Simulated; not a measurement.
`C=COC[SiH3]` and `C=C[O][GeH2][F]` differ in one atom or group.

PBE0-D4/def2-TZVP geometries, multiplicity 1. Each molecule was computed in one conformer, which needn't be the lowest.

Scalar relativity is left out up to krypton.

```tsv
property	`C=COC[SiH3]`
zero-point energy (PBE0-D4/def2-TZVP) / kJ/mol	262.3
LUMO energy (B3LYP/def2-TZVPP) / eV	0.36
HOMO energy (ωB97M-V/def2-TZVPP) / eV	-9.10
LUMO energy (PBE0/def2-TZVPP) / eV	0.61
HOMO energy (PBE0/def2-TZVPP) / eV	-6.84
HOMO–LUMO gap (PBE/def2-TZVPP) / eV	5.40
```

Question: Give the same properties after the change, and the shifts. (An estimate is asked.)

Answer: the program gave:
```
                                      property  `C=C[O][GeH2][F]`  shift
zero-point energy (PBE0-D4/def2-TZVP) / kJ/mol              171.7  -90.6
           LUMO energy (B3LYP/def2-TZVPP) / eV              -0.19  -0.55
         HOMO energy (ωB97M-V/def2-TZVPP) / eV              -9.33  -0.23
            LUMO energy (PBE0/def2-TZVPP) / eV               0.08  -0.53
            HOMO energy (PBE0/def2-TZVPP) / eV              -7.07  -0.23
           HOMO–LUMO gap (PBE/def2-TZVPP) / eV               5.02  -0.38
```

With PBE0 the HOMO falls by 0.23 eV and the LUMO falls by 0.53 eV, so the gap narrows by about 0.30 eV. PBE moves the HOMO by -0.24 eV and ωB97M-V by -0.23 eV. The zero-point energy changes by -90.6 kJ/mol with -9 modes.

Positive LUMOs are unbound, so they and the gaps depend on the basis.

B3LYP here is the variant with VWN-RPA as its local correlation; programs differ in this.

Wall-clock times of runs on species here (10 to 13 atoms): PBE0-D4/def2-TZVPP single point (2 runs), 3.1 to 4.8 s each; B97M-V/def2-TZVPP single point (2 runs), 9.5 to 11 s each; wB97M-V/def2-TZVPP single point (2 runs), 12 s each; PBE0-D4/def2-TZVP relaxation (2 runs), 19 to 36 s each; PBE0-D4/def2-TZVP vibrational analysis (2 runs), 2.7 to 2.9 min each. They ran on 4 threads of Arm Neoverse V1 or Arm Neoverse V2. The hosts were shared with other jobs. The program was a development build.
